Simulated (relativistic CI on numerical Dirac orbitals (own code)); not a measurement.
Radial Dirac CI calculation of At²⁶⁺.

Command:

```sh
python run_levels.py task.json out
```

Input:

```
atom At  Z=85  charge=26  electrons=59
nucleus A=210  rms_radius_fm=6.0930
hamiltonian dirac-coulomb  breit=on  qed=on  c_scale=1
orbitals kli  potential=per-configuration
slater_scale 1
correlation none
mixing on
grid step=0.0125 r_max=7.5
scf mixing=0.4 start=green max_iterations=150 tolerance=2e-08 node_fill=0.05
configurations
  [Kr] 4d10 4f13
  [Kr] 4d10 4f12 5s
  [Kr] 4d10 4f11 5s2
  [Kr] 4d10 4f12 5p
  [Kr] 4d9 4f14
end
```

Output:

```
SCF 1: [Kr] 4d10 4f13
 iter      energy (Ha)   residual   last orbital (Ha)
    1    -22229.830173   8.03e+00    -76.17210
    2    -22530.647967   3.93e+00    -51.22120
    3    -22612.323599   5.47e-01    -32.81604
    4    -22614.963245   3.56e-01    -34.63928
    5    -22615.533625   4.09e-02    -33.10069
    6    -22615.541821   2.06e-03    -32.94903
    7    -22615.542117   6.76e-04    -32.93135
    8    -22615.542223   8.77e-05    -32.93395
    9    -22615.542242   1.01e-05    -32.93424
   10    -22615.542241   7.53e-07    -32.93419
   11    -22615.542241   3.50e-08    -32.93419
   12    -22615.542241   1.14e-09    -32.93419
SCF 2: [Kr] 4d10 4f12 5s
 iter      energy (Ha)   residual   last orbital (Ha)
    1    -22241.817153   7.98e+00    -49.93539
    2    -22529.760321   3.92e+00    -39.03614
    3    -22609.322157   5.30e-01    -30.24878
    4    -22611.621679   3.61e-01    -30.53750
    5    -22612.194997   4.36e-02    -29.65926
    6    -22612.203141   6.90e-03    -29.61108
    7    -22612.202568   1.59e-03    -29.59314
    8    -22612.202831   2.15e-04    -29.59494
    9    -22612.202873   2.02e-05    -29.59526
   10    -22612.202870   1.88e-07    -29.59522
   11    -22612.202870   2.29e-08    -29.59522
   12    -22612.202870   3.05e-10    -29.59522
SCF 3: [Kr] 4d10 4f11 5s2
 iter      energy (Ha)   residual   last orbital (Ha)
    1    -22252.895471   7.87e+00    -49.93539
    2    -22528.251981   3.89e+00    -39.15629
    3    -22606.011028   4.98e-01    -30.40265
    4    -22607.965240   3.41e-01    -30.66449
    5    -22608.472707   3.87e-02    -29.83220
    6    -22608.477919   1.47e-03    -29.78199
    7    -22608.478062   1.40e-03    -29.77195
    8    -22608.478293   1.13e-04    -29.77359
    9    -22608.478315   1.77e-05    -29.77377
   10    -22608.478313   2.78e-07    -29.77374
   11    -22608.478313   2.44e-08    -29.77374
   12    -22608.478313   2.32e-10    -29.77374
SCF 4: [Kr] 4d10 4f12 5p
 iter      energy (Ha)   residual   last orbital (Ha)
    1    -22238.459935   7.98e+00    -44.49111
    2    -22526.597777   3.92e+00    -34.39619
    3    -22606.216003   5.27e-01    -26.49834
    4    -22608.450027   3.64e-01    -26.71599
    5    -22609.041482   4.07e-02    -25.93343
    6    -22609.048499   1.62e-03    -25.89003
    7    -22609.048811   1.47e-03    -25.88033
    8    -22609.049043   6.39e-05    -25.88183
    9    -22609.049057   1.95e-05    -25.88191
   10    -22609.049055   6.07e-07    -25.88187
   11    -22609.049055   2.60e-08    -25.88187
   12    -22609.049055   2.72e-10    -25.88187
SCF 5: [Kr] 4d9 4f14
 iter      energy (Ha)   residual   last orbital (Ha)
    1    -22214.616709   8.05e+00    -76.17210
    2    -22518.805648   3.93e+00    -51.13519
    3    -22600.640945   5.58e-01    -32.75656
    4    -22603.432388   3.60e-01    -34.60884
    5    -22604.021012   4.21e-02    -33.04758
    6    -22604.030053   2.24e-03    -32.89378
    7    -22604.030335   6.94e-04    -32.87475
    8    -22604.030447   1.01e-04    -32.87736
    9    -22604.030468   9.57e-06    -32.87769
   10    -22604.030467   8.30e-07    -32.87764
   11    -22604.030467   3.51e-08    -32.87764
   12    -22604.030467   1.42e-09    -32.87764
orbital energies (Ha): 3d5/2 -127.2302  4s -62.8254  4p1/2 -57.9757  4p3/2 -52.4425  4d3/2 -44.5488  4d5/2 -43.4899  4f5/2 -33.2018  4f7/2 -32.9342
configuration averages (Ha): Dirac-Coulomb, Breit, QED
  4d10 4f13                   -22615.542241   27.935235   19.446613
  4d10 4f12 5s                -22612.202870   27.957575   19.470892
  4d10 4f11 5s2               -22608.478313   27.980616   19.495557
  4d10 4f12 5p                -22609.049055   27.960581   19.451697
  4d9 4f14                    -22604.030467   27.904009   19.446492
levels: no., configuration, term, J, E (cm-1), weight
   1 4d10 4f13              2F*  7/2              0.0  1.00
   2 4d10 4f13              2F*  5/2          53821.5  1.00
   3 4d10 4f12 5s           4H   13/2        689892.6  0.97
   4 4d10 4f12 5s           2H   11/2        700897.9  0.54
   5 4d10 4f12 5s           4F   9/2         704650.1  0.65
   6 4d10 4f12 5s           2G   7/2         711403.5  0.39
   7 4d10 4f12 5s           2D   3/2         742604.0  0.45
   8 4d10 4f12 5s           2D   5/2         743260.2  0.45
   9 4d10 4f12 5s           4H   9/2         745212.9  0.79
  10 4d10 4f12 5s           4H   11/2        746439.7  0.57
  11 4d10 4f12 5s           4F   7/2         756030.0  0.57
  12 4d10 4f12 5s           2G   9/2         760229.3  0.38
  13 4d10 4f12 5s           4F   5/2         764936.7  0.51
  14 4d10 4f12 5s           2F   7/2         765581.5  0.59
lowest total energy -22568.266313 Ha
end: converged
```

Against the reference input this run has: nuclear radius 6.093 fm. The reference run ends at -22569.520843 Ha with Breit and QED terms. With a changed speed of light or nuclear radius the levels are not those of the real ion, and the QED model is not rescaled.

Levels that differ in their count of f electrons can be misplaced by tens of thousands of cm⁻¹.
